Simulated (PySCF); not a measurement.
Job file and geometry (Å, from PBE0-D3(BJ)/def2-SVP) of an NMR shielding run on `[CH3][In]([CH3])([CH3])<-[AsH3]`, C$_{3}$H$_{12}$AsIn, PySCF 2.14.0, density-fitted response routines, GIAO PBE0/pcSseg-1 In:def2-TZVP NMR shielding, core potentials past Kr, else non-relativistic, gas phase; density fitting, a coarse starting grid and PySCF grid level 2 are the driver's defaults:

```
$ OMP_NUM_THREADS=1 python probes_run.py task.json out

{"job": {"kind": "nmr", "xc": "PBE0", "basis": {"default": "pcSseg-1", "In": "def2-TZVP"}}, "charge": 0, "multiplicity": 1}
In    -0.012603    -0.004070    -0.695051
As     0.018975    -0.016823     2.307140
H      0.750510     1.091844     3.038224
H      0.637634    -1.145319     3.109108
H     -1.243367     0.074428     3.142527
C      2.164897     0.012719    -0.850155
H      2.458831    -0.086105    -1.907505
H      2.613193    -0.830565    -0.302562
H      2.593967     0.950986    -0.467650
C     -1.112886     1.876953    -0.822807
H     -1.146354     2.211893    -1.872119
H     -0.624988     2.670962    -0.237097
H     -2.150189     1.764512    -0.473421
C     -1.095930    -1.885571    -0.911374
H     -2.042226    -1.868732    -0.349287
H     -0.496373    -2.742508    -0.569479
H     -1.342841    -2.048404    -1.972750
```

Problem. Write the output of this run.

Solution. 
```
coarse grid: 60624 points
cycle   1  E = -2545.4736960483  dE = -3.250e+01  |g| = 2.464e+00  |ddm| = 4.558e+01
cycle   2  E = -2506.6304844809  dE =  3.884e+01  |g| = 8.604e+00  |ddm| = 2.341e+01
cycle   3  E = -2546.6376186059  dE = -4.001e+01  |g| = 9.032e-01  |ddm| = 2.246e+01
cycle   4  E = -2546.7853026232  dE = -1.477e-01  |g| = 5.392e-01  |ddm| = 2.038e+00
cycle   5  E = -2546.8386403731  dE = -5.334e-02  |g| = 1.101e-01  |ddm| = 5.288e-01
cycle   6  E = -2546.8415009967  dE = -2.861e-03  |g| = 2.815e-02  |ddm| = 1.365e-01
cycle   7  E = -2546.8416569760  dE = -1.560e-04  |g| = 6.873e-03  |ddm| = 2.794e-02
cycle   8  E = -2546.8416675906  dE = -1.061e-05  |g| = 1.691e-03  |ddm| = 9.181e-03
cycle   9  E = -2546.8416681043  dE = -5.137e-07  |g| = 5.628e-04  |ddm| = 2.257e-03
final grid: 125208 points
cycle  10  E = -2546.8416983743  dE =  8.918e-09  |g| = 7.295e-04  |ddm| = 2.195e-03
cycle  11  E = -2546.8416982827  dE =  9.161e-08  |g| = 9.662e-04  |ddm| = 1.575e-03
cycle  12  E = -2546.8416984761  dE = -1.934e-07  |g| = 6.996e-05  |ddm| = 8.918e-04
cycle  13  E = -2546.8416984771  dE = -9.863e-10  |g| = 3.778e-06  |ddm| = 6.929e-05
converged SCF energy = -2546.8416984771

GIAO shielding tensors (ppm)
atom      isotropic    diamagn.    paramagn.     s11        s22        s33       span
  0 In         nan         nan         nan        nan        nan        nan        nan
  1 As    1834.466    2879.371   -1044.905   1796.019   1853.233   1854.145     58.126
  2 H       28.313      29.613      -1.300     21.636     22.355     40.947     19.311
  3 H       28.294      29.485      -1.190     21.618     22.124     41.141     19.523
  4 H       28.291      29.471      -1.180     21.600     22.118     41.155     19.555
  5 C      193.405     251.722     -58.317    188.602    194.026    197.587      8.985
  6 H       31.574      29.169       2.406     26.004     27.918     40.801     14.798
  7 H       31.464      30.938       0.526     25.944     29.212     39.235     13.292
  8 H       31.397      30.769       0.628     25.909     28.908     39.376     13.467
  9 C      193.447     251.706     -58.259    188.769    193.977    197.594      8.825
 10 H       31.580      29.170       2.410     26.029     27.927     40.784     14.754
 11 H       31.480      31.001       0.479     25.887     29.322     39.232     13.345
 12 H       31.389      30.681       0.708     25.918     28.835     39.414     13.495
 13 C      193.660     251.672     -58.012    188.910    194.111    197.959      9.049
 14 H       31.447      30.874       0.573     25.852     29.203     39.287     13.435
 15 H       31.379      30.645       0.734     25.813     28.863     39.463     13.651
 16 H       31.586      29.122       2.464     26.048     27.952     40.758     14.710
```

Problem. Turn these shieldings into chemical shifts. Shifts are taken against calculated references (same method and geometry level): 75As (1910.42 ppm) against AsH3; 1H (31.27 ppm) and 13C (184.41 ppm) vs TMS.

Solution. Averaging equivalent atoms: As 1: 76; H 2/3/4: 2.97; H 6/7/8/10/11/12/14/15/16: -0.21; C 5/9/13: -9.1 ppm. No reference was computed at this level for In. 

In is described by an effective core potential, so it has no shielding of its own here; spin–orbit effects on the atoms bonded to it, which can be large, are absent, and the values of these neighbours are rough. Relativistic effects, spin–orbit coupling among them, are left out; they matter for As and for the light atoms bonded to it.

Size and cost of the density-fitted run: 202 basis functions, 31 s wall time on 1 thread of an Intel Xeon 6975P-C, shared host; peak memory 1.2 GiB.
